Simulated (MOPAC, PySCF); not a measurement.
W2O6 started as a ring, neutral singlet in the gas phase. The multiplicity was assumed; other spin states weren't computed. In the def2 sets core potentials replace the inner electrons of W.

Cartesian coordinates (Å):
```xyz
8

W      1.4549     0.0014    -0.0001
W     -1.4549    -0.0014     0.0001
O     -0.0013     1.2873     0.0021
O      0.0014    -1.2873    -0.0021
O      2.4492    -0.0001     1.4095
O      2.4489     0.0044    -1.4099
O     -2.4489    -0.0044     1.4099
O     -2.4492     0.0001    -1.4095
```
Charge 0, spin multiplicity 1.

All levels are single points at this geometry (PBE-D3(BJ)/def2-SVP); Pople sets use spherical d functions. Orbital energies aren't observables, and empty levels follow the basis.

```
level                                    HOMO (eV)  LUMO (eV)  gap (eV)  dipole (D)  vertical IE, Delta-SCF (eV)
---------------------------------------  ---------  ---------  --------  ----------  ---------------------------
B3LYP-D3(BJ)/def2-SVP in PySCF               -9.57      -5.40      4.16        0.00                        11.56
PBE-D3(BJ)/def2-SVP in PySCF                 -8.16      -5.82      2.34        0.00                            –
TPSSh-D3(BJ)/def2-SVP in PySCF               -8.95      -5.50      3.45        0.00                        11.24
B3LYP/6-311+G** (LANL2DZ on W) in PySCF      -9.82      -5.92      3.90        0.00                            –
B3LYP/6-31G* (LANL2DZ on W) in PySCF         -9.54      -5.60      3.95        0.00                        11.55
B3LYP/LANL2DZ in PySCF                       -9.94      -6.02      3.92        0.00                            –
BP86/6-31G* (LANL2DZ on W) in PySCF          -8.28      -6.13      2.15        0.00                            –
M06-2X/6-31G* (LANL2DZ on W) in PySCF       -11.50      -4.64      6.85        0.00                            –
PBE/6-31G* (LANL2DZ on W) in PySCF           -8.15      -5.98      2.17        0.00                            –
SVWN5/6-31G* (LANL2DZ on W) in PySCF         -8.41      -6.34      2.07        0.00                            –
HF/6-31G* (LANL2DZ on W) in PySCF           -14.08      -2.39     11.68        0.00                            –
PM6 in MOPAC                                 -9.92      -1.89      8.03        0.00                            –
PM7 in MOPAC                                -13.15      -3.74      9.41        0.00                            –
```
